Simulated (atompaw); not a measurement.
**Building the PAW (atompaw) potential for krypton (LDA (PW92), scalar-relativistic).**

* Element: krypton
* Generator: atompaw 4.2.0.5
* Type: PAW
* Functional: LDA (PW92)
* Relativity: scalar-relativistic
* Frozen core: [Ar]
* Valence charge: 18
* Reference configuration: 3d10 4s2 4p6
* Partial waves: 4s (bound); 4s channel at 1.7 Ry; 4p (bound); 4p channel at -0.35 Ry; 3d (bound); 3d channel at -5.65 Ry
* Local potential: vpsmatchnc scheme with l = 3 at 0 Ry, radius 1.40 bohr
* Core correction: smooth core density matched at 1.40 bohr
* Augmentation charge: sinc compensation charge, radius 1.50 bohr; PAW radius 1.55 bohr; waves and projectors: bloechl

(1) Does this generation succeed?

Results:

(1) No. atompaw 4.2.0.5 stopped with "atompaw: The overlap operator has at least one negative eigenvalue!": the overlap operator built from these waves and projectors is not positive definite.

Run time: the atompaw run behind this lasted 3.6 s of wall time on one thread (processor not recorded).
